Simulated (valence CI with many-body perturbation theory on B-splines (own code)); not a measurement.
Which ion has this spectrum?

A relativistic CI+MBPT calculation for an atom or ion with 6 electrons gives these levels (× 10³ cm⁻¹):

```
J  Parity       E     g
0    even    0.00      
1    even  123024  1.42
2    even  123062  1.05
2     odd  126527  1.39
1     odd  128011  1.08
2    even  247597  1.24
0    even  248667      
2     odd  249606  1.49
3     odd  249823  1.21
0     odd  251345      
2     odd  251576  0.97
1     odd  251618  1.18
1     odd  251637  1.26
2    even  255397  1.24
```

The energies are calculated, and their last digits are not significant.

(1) Which is it?
A. Mc109+
B. Lv110+
C. Og112+
D. Ts111+

Answers

(1) C. Og112+, ground level (2s^2 2p1/2^2) J=0.

Run time: the run behind this took 2.2 min (wall time) on one thread of Arm Neoverse V2. The host was shared, so the time is rough.
